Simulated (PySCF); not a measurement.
Compound: C₃H₁₀GaNO₂Si₂.
SMILES with atom numbers: `[SiH3:1][N:2]([SiH3:3])[Ga@@H-:4]1[O:5][CH:6]=[CH:7][CH:8]=[O+:9]1` (hydrogens: H10, H11, H12 on Si1; H13, H14, H15 on Si3; H16 on Ga4; H17 on C6; H18 on C7; H19 on C8)

All values: PBE0/pcSseg-1 (PySCF, non-relativistic), on one gas-phase PBE0-D3(BJ)/def2-SVP geometry that isn't relaxed in the solvent. The solvent is an IEF-PCM continuum (cavity from Bondi-type radii × 1.2). Specific hydrogen bonds and non-electrostatic terms are outside this model. Spin–orbit coupling is left out although an atom past zinc is present.

Gas phase at PBE0/pcSseg-1: HOMO -7.24 eV, LUMO -2.32 eV, dipole 3.91 D.

Question: What does the continuum do to the energy, the frontier levels and the dipole at PBE0/pcSseg-1 in cyclohexane and acetonitrile?

Answer: 
```csv
solvent,ε,E(solvent) − E(gas) (kJ/mol),polarisation term (kJ/mol),distortion of the solute (kJ/mol),HOMO (eV),LUMO (eV),dipole (D)
cyclohexane,2.017,-7.53,-7.95,0.42,-7.25,-2.17,4.30
acetonitrile,35.69,-19.14,-21.88,2.74,-7.32,-2.00,4.88
```

The polarisation term is half the interaction of the solute with the surface charges that it induces; the rest is the cost of distorting the solute's density. The sum is the electrostatic part of solvation alone. From cyclohexane to acetonitrile the lowering changes by a factor 2.54, Onsager's factor (ε − 1)/(2ε + 1) by 2.37 and ε itself by 17.7.

Question: Which radius a makes the point-dipole formula ΔE = −[(ε − 1)/(2ε + 1)]·μ²/a³ give the value in acetonitrile, with the gas-phase dipole?

Answer: μ = 1.536 au and |ΔE| = 0.00729 Eh give a = 2.84 Å; the farthest nucleus lies 4.07 Å from the centroid of the nuclei, so such a sphere wouldn't even hold the nuclei. The formula assumes a rigid point dipole at the centre of a sphere.

Question: Which Hirshfeld charges (PBE0/pcSseg-1) respond most in acetonitrile (means over atoms taken as equivalent)?

Answer: 
```tsv
atoms	environment	gas (e)	solvent (e)	change
O5/O9	oxygen bonded to C and Ga	-0.191	-0.206	-0.015
H17/H19	hydrogen on carbon	+0.065	+0.076	+0.011
H18	vinylic hydrogen	+0.053	+0.064	+0.011
H16	hydrogen on gallium	-0.115	-0.122	-0.007
C7	alkene CH carbon	-0.119	-0.113	+0.006
C6/C8	carbon bonded to C, O and H	+0.117	+0.120	+0.003
N2	nitrogen bridging silicon atoms	-0.388	-0.390	-0.002
H10 (×6)	Si–H hydrogen	-0.086	-0.087	-0.001
Si1/Si3	SiH3 silicon	+0.317	+0.316	-0.001
Ga4	gallium bonded to N, 2 O and H	+0.469	+0.469	0.000
```

Question: Which Mayer bond orders change most in acetonitrile?

Answer: 
```
  bond  length (Å)    gas  solvent  change
 C8–O9       1.264  1.421    1.390  -0.031
 O5–C6       1.266  1.407    1.377  -0.030
N2–Ga4       1.862  0.668    0.653  -0.015
 C7–C8       1.398  1.371    1.382  +0.011
 C6–C7       1.396  1.386    1.396  +0.010
O9–Ga4       1.952  0.418    0.428  +0.010
Ga4–O5       1.949  0.410    0.418  +0.008
Si1–N2       1.743  0.941    0.948  +0.007
```

The values belong to the conformer `[SiH3:1][N:2]([SiH3:3])[Ga@@H-:4]1[O:5][CH:6]=[CH:7][CH:8]=[O+:9]1`: Si1–N2–Ga4–O5 -141°.

Time and hardware: 3 timed runs behind this (PBE0/pcSseg-1 NMR shielding; inputs of 19 atoms) needed 58 to 80 s of wall time each, on one thread of Arm Neoverse V1. The hosts were shared, so the times are rough.
